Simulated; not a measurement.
All-electron atom: Sm2+ in [Kr] 4d10 4f6 5s2 5p5.5 6p0.5 (fractional occupations, a model configuration).

All-electron calculation, Dirac Kohn-Sham, LDA (Slater exchange, VWN5 correlation), spin-unpolarised, spherical densities, point nucleus; open shells fill j = l - 1/2 first. Program: a radial shooting solver on a logarithmic mesh with Libxc functionals.

Energy parts (eV):
part                      energy
total                 -283712.88
kinetic                307593.04
electron-nucleus      -694459.17
Hartree                109375.64
exchange-correlation    -6222.38

Orbitals (lengths in bohr, moments of r in powers of bohr; <r^-3> diverges for s and p1/2; r(max) is where P^2 peaks; r(90%) holds 90 % of the orbital's charge):
orbital  occ.  eigenvalue (eV)   <1/r>  <r^-3>   r(max)  r(90%)
1s1/2       2        -46604.88   68.78       -  0.01450  0.0411
2s1/2       2        -7626.481   16.34       -  0.08238   0.150
2p1/2       2        -7232.352   16.33       -  0.06237   0.133
2p3/2       4        -6630.193   14.55    8881  0.06801   0.142
3s1/2       2        -1682.595   5.937       -   0.2341   0.374
3p1/2       2        -1512.672   5.856       -   0.2210   0.367
3p3/2       4        -1390.799   5.408    1853   0.2331   0.385
3d3/2       4        -1095.123   5.285   309.4   0.1856   0.357
3d5/2       6        -1068.625   5.172   277.2   0.1890   0.363
4s1/2       2        -346.6837   2.478       -   0.5399   0.834
4p1/2       2        -281.5756   2.372       -   0.5455   0.865
4p3/2       4        -254.6935   2.219   409.2   0.5715   0.907
4d3/2       4        -147.4042   1.999   57.35   0.5830    1.00
4d5/2       6        -142.6081   1.961   50.70   0.5915    1.02
5s1/2       2         -59.5676  0.9513       -    1.258    2.02
5p1/2       2         -41.8665  0.8392       -    1.374    2.29
5p3/2     3.5         -38.1636  0.7865   55.74    1.450    2.43
4f5/2       6         -19.0320   1.383   6.380   0.6114    1.69
4f7/2       0         -18.4813   1.365   6.151   0.6167    1.72
5d3/2       0         -15.8825  0.5285   3.828    1.964    3.71
5d5/2       0         -15.5694  0.5182   3.348    2.001    3.78
6s1/2       0         -15.3063  0.3653       -    3.161    4.99
6p1/2     0.5         -11.5371  0.3085       -    3.740    5.89
6p3/2       0         -11.0090  0.2954   8.136    3.923    6.12
7p1/2       0          -5.2558  0.1672       -    7.811    11.1
7p3/2       0          -5.0625  0.1616   2.996    8.084    11.5
5f5/2       0          -4.9406  0.1979  0.1141    5.450    9.03
5f7/2       0          -4.9308  0.1980  0.1167    5.467    9.05

The highest occupied level is 6p1/2 at -11.537 eV. The configuration is held as typed, so some empty levels lie below it. The density falls to 0.001 e/bohr^3 at r = 4.01 bohr. Summed over all electrons, <r^2> = 47.80 bohr^2, which gives a Langevin (diamagnetic) susceptibility term of -37.9 x 10^-6 cm^3/mol.

Timing: the run behind this needed 0.28 s of wall time on one thread of Arm Neoverse N1. The host was shared with other jobs.
